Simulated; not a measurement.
Ca2+, configuration [Ne] 3s2 3p(up 3, down 3) (the NIST ground configuration).

Calculated with a radial shooting solver on a logarithmic mesh with Libxc functionals: scalar-relativistic Kohn-Sham, PBE, spin-polarised, spherical densities, point nucleus.

Energy parts (Ry):
part                       energy
total                 -1359.31784
kinetic                1368.60926
electron-nucleus      -3208.30164
Hartree                 551.70263
exchange-correlation    -71.32810

Orbitals (lengths in bohr, moments of r in powers of bohr; r(90%) holds 90 % of the orbital's charge):
orbital  occ.  eigenvalue (Ry)  r(90%)
1s          2        -291.4196   0.137
2s          2        -31.59177   0.567
2p          6        -25.73949   0.541
3s          2         -4.57426    1.72
3p          6         -3.16483    1.94

The highest occupied level is 3p at -43.060 eV. Summed over all electrons, <r^2> = 15.34 bohr^2, which gives a Langevin (diamagnetic) susceptibility term of -12.2 x 10^-6 cm^3/mol.

Timing: the calculation behind this took 0.19 s (wall time) on one thread (processor not recorded).
